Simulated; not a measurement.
Ni13+, 15 electrons, occupied as [Ne] 3s2 3p3.

Calculated with a radial shooting solver on a logarithmic mesh with Libxc functionals: non-relativistic Kohn-Sham, PBE, spin-polarised, spherical densities, point nucleus; open shells are filled with parallel spins first.

Energy parts (hartree):
part                       energy
total                 -1431.83694
kinetic                1431.25763
electron-nucleus      -3179.78231
Hartree                 367.14439
exchange-correlation    -50.45665

Orbitals (lengths in bohr, moments of r in powers of bohr; <r^-3> diverges for s and p1/2; r(90%) holds 90 % of the orbital's charge):
orbital	occ.	eigenvalue (hartree)	<r^-3>	r(90%)
1s up	1	-313.6015	-	0.0977
1s down	1	-313.5126	-	0.0976
2s up	1	-50.20544	-	0.381
2s down	1	-50.13271	-	0.380
2p up	3	-45.80763	605.7	0.350
2p down	3	-45.70311	604.9	0.350
3s up	1	-16.44205	-	0.941
3s down	1	-16.06043	-	0.948
3p up	3	-15.02920	116.6	0.948
3p down	0	-14.65316	116.1	0.956

The highest occupied level is 3p up at -408.97 eV. For comparison, the ionisation energy in NIST's Atomic Spectra Database is 429 eV (semi-empirical). In exact Kohn-Sham theory the highest level is minus the ionisation energy, but local and semilocal functionals leave it too shallow, through self-interaction and a potential that decays too fast; potentials with the right tail come closer. Spin moment in Bohr magnetons: 3. The electron density at the nucleus is 1.504e+04 e/bohr^3. Summed over all electrons, <r^2> = 2.856 bohr^2, which gives a Langevin (diamagnetic) susceptibility term of -2.26 x 10^-6 cm^3/mol. Virial ratio -V/T = 2.00040.

Cost: the run behind this needed 0.09 s (wall time) on one thread (processor not recorded).
